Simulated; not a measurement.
Exchange energies: the exact (Fock) value of the Kohn-Sham orbitals and density-functional approximations, in hartree. Species: Og [Rn] 5f14 6d10 7s2 7p6; Mo [Kr] 4d5 5s1; Cs4+ [Kr] 4d10 5s2 5p3. Calculated with a radial shooting solver on a logarithmic mesh with Libxc functionals: non-relativistic Kohn-Sham, PBE, spin-polarised, spherical densities, point nucleus. Every spin shell is full or empty, so the densities are truly spherical. Functionals are evaluated on that one density, not self-consistently.

| functional | Og | Mo | Cs4+ |
|---|---|---|---|
| exact | -645.760 | -119.804 | -182.902 |
| LDA | -624.95 | -113.61 | -174.30 |
| PBEsol | -635.62 | -116.96 | -178.87 |
| RPBE | -643.98 | -119.60 | -182.45 |
| PW86 | -642.27 | -119.75 | -182.46 |
| OPTX | -660.53 | -121.09 | -185.33 |
| WC | -642.14 | -118.75 | -181.37 |
| AM05 | -625.82 | -114.07 | -174.87 |
| B86b | -645.32 | -119.87 | -182.87 |
| APBE | -646.63 | -120.28 | -183.42 |
| SCAN | -645.20 | -120.10 | -183.16 |
| r2SCAN | -643.82 | -119.76 | -182.66 |
| Tao-Mo | -640.30 | -118.95 | -181.39 |
| MVS | -645.62 | -119.89 | -183.01 |

Run times: 3 timed runs behind this took 0.29 to 0.54 s of wall time each, on one thread (processor not recorded).
